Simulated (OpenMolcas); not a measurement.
**Pa4+: moving the ligands**

Pa4+ with its 6 nearest chloride ions at 2.585 Å, on the Zr site of Cs2ZrCl6 (a = 10.407 Å, distance in the model lattice 2.446 Å). The rest of the host is ab initio model potentials to 7.6 Å and point charges beyond; the distance is set by hand and nothing relaxes. Ligand basis ANO-RCC-VDZP.

| Property | Result |
| --- | --- |
| Program | OpenMolcas 26.06 |
| Method | CASSCF |
| Basis | ANO-RCC-VDZP [8s7p5d3f1g] |
| Scalar Hamiltonian | DKH2, point nucleus |
| Active space | 1 electron in 7 orbitals (5f) |
| State averaging | 2S+1 = 2 odd, 7 roots |
| Spin-orbit coupling | RASSI with atomic mean-field integrals over the reference wave functions |

Runs around this geometry, states (labels of O, the rotations of Oh). Energies in cm-1 above the lowest state or level, χT in cm3 K/mol.

| R (Å) | Ground state | First state of that spin | First gap with spin-orbit (degeneracies) | Width of lowest J | χT at 300 K |
| --- | --- | --- | --- | --- | --- |
| 2.446 | 2A2 | 2T2 2038 | 2893 (2, 4) | 2893 | 0.179 |
| 2.585 | 2A2 | 2T2 1517 | 2309 (2, 4) | 2309 | 0.230 |
| 2.66 | 2A2 | 2T2 1320 | 2061 (2, 4) | 2061 | 0.253 |

Taking the width of the lowest J multiplet as R^-n, n = -ln(2061 / 2893) / ln(2.66 / 2.446) = 4.0 between the shortest and longest distance.

No measured value stands beside these numbers; the geometry was set by hand and not optimised.

Cost: 3 timed runs behind this (inputs of 15 atoms) needed 23 to 33 s of wall time each, on one thread of various Arm Neoverse and Intel Xeon processors. Launch command: `OMP_NUM_THREADS=1 MOLCAS_MEM=2457 MOLCAS_PROJECT=a pymolcas a.inp > a.log`. The machines were shared with other jobs.
